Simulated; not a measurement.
All-electron atom: Ra in [Rn] 7s2.

Calculated with a radial shooting solver on a logarithmic mesh with Libxc functionals: non-relativistic Kohn-Sham, PBE, spin-polarised, spherical densities, point nucleus; relativity is left out, which matters for an element this heavy.

Energy parts (Ry):
total: -46196.3494
kinetic: 46186.5398
electron-nucleus: -109664.0434
Hartree: 18091.5994
exchange-correlation: -810.4452

Orbitals (lengths in bohr, moments of r in powers of bohr; <r^-3> diverges for s and p1/2):
| orbital | occ. | eigenvalue (Ry) | <r^-3> | <r^4> |
|---|---|---|---|---|
| 1s | 2 | -6729.690 | - | 3.923e-07 |
| 2s | 2 | -1154.762 | - | 0.00006189 |
| 2p | 6 | -1115.276 | 24480 | 0.00003847 |
| 3s | 2 | -285.3897 | - | 0.002023 |
| 3p | 6 | -266.2873 | 5479 | 0.001765 |
| 3d | 10 | -230.6158 | 991.1 | 0.001140 |
| 4s | 2 | -69.15060 | - | 0.04080 |
| 4p | 6 | -60.50122 | 1376 | 0.04253 |
| 4d | 10 | -44.43308 | 226.1 | 0.04582 |
| 4f | 14 | -22.34212 | 55.90 | 0.05238 |
| 5s | 2 | -14.29459 | - | 0.7949 |
| 5p | 6 | -11.10279 | 302.9 | 0.9993 |
| 5d | 10 | -5.63841 | 39.57 | 1.859 |
| 6s | 2 | -2.09324 | - | 22.53 |
| 6p | 6 | -1.26352 | 44.59 | 40.36 |
| 7s | 2 | -0.21992 | - | 1420 |

The highest occupied level is 7s at -2.992 eV. Virial ratio -V/T = 2.00021. For comparison, the ionisation energy in NIST's Atomic Spectra Database is 5.278 eV (measured). In exact Kohn-Sham theory the highest level is minus the ionisation energy, but local and semilocal functionals leave it too shallow, through self-interaction and a potential that decays too fast; potentials with the right tail come closer. The density falls to 0.001 e/bohr^3 at r = 5.72 bohr. The electron density at the nucleus is 4.911e+05 e/bohr^3. Summed over all electrons, <r^2> = 123.8 bohr^2, which gives a Langevin (diamagnetic) susceptibility term of -98.1 x 10^-6 cm^3/mol.

Cost: the calculation behind this took 2.9 s (wall time) on one thread (processor not recorded).
